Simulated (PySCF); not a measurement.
**Assignment exercise: C8H6MoO6**

Geometry:
```
atom   x (Å)   y (Å)   z (Å)
 Mo1   0.567  -0.408  -1.363
  O2   0.347  -0.324   0.870
  C3  -0.374   0.237   1.685
  C4  -0.192  -0.034   3.143
  C5  -1.449   1.185   1.258
  H6   0.079   0.901   3.661
  H7  -1.143  -0.373   3.584
  H8   0.590  -0.787   3.300
  H9  -2.256   0.607   0.778
 H10  -1.057   1.872   0.493
 H11  -1.872   1.751   2.097
 C12   0.846  -0.583  -3.300
 O13   1.006  -0.688  -4.436
 C14   2.603  -0.474  -1.102
 O15   3.743  -0.511  -1.019
 C16  -1.434  -0.347  -1.735
 O17  -2.547  -0.311  -2.012
 C18   0.671   1.614  -1.589
 O19   0.734   2.744  -1.776
 C20   0.492  -2.456  -1.238
 O21   0.460  -3.599  -1.226
```

PySCF calculation with σ from GIAO-PBE0/pcSseg-1 (def2-TZVP on Mo) and structure optimised with PBE0-D3(BJ)/def2-SVP; one conformer, gas phase, rapidly exchanging positions averaged, scalar relativity only through the core potential.

δ = σ(ref) − σ, references computed at the same level: TMS for $^{13}$C.

Q: Assign these signals to the numbered atoms. $^{13}$C{$^{1}$H} NMR (computed): δ 229.1 (C), 226.0 (C), 215.8 (C), 32.5 (CH3).

A: 
229.1 → C12, carbon bonded to Mo, O
226.0 → C3, carbon bonded to 2 C, O
215.8 → C14/C16/C18/C20, carbon bonded to Mo, O
32.5 → C4/C5, carbon bonded to C, 3 H

Mo is described by an effective core potential, so it has no shielding of its own here; spin–orbit effects on the atoms bonded to it, which can be large, are absent, and the values of these neighbours are rough. Shifts are as computed, not scaled to solution data. Of 1313 compounds with measured shifts, 239 miss one by over three times the rms of a fit or turn the order of signals round; such compounds aren't used in these exercises.

The PBE0/pcSseg-1 Mo:def2-TZVP NMR shielding run behind this (21 atoms in its input) took 67 s (wall time) on 2 threads of Intel Xeon 6975P-C, with a peak memory of 2.5 GiB. The host was shared, so the time is rough.
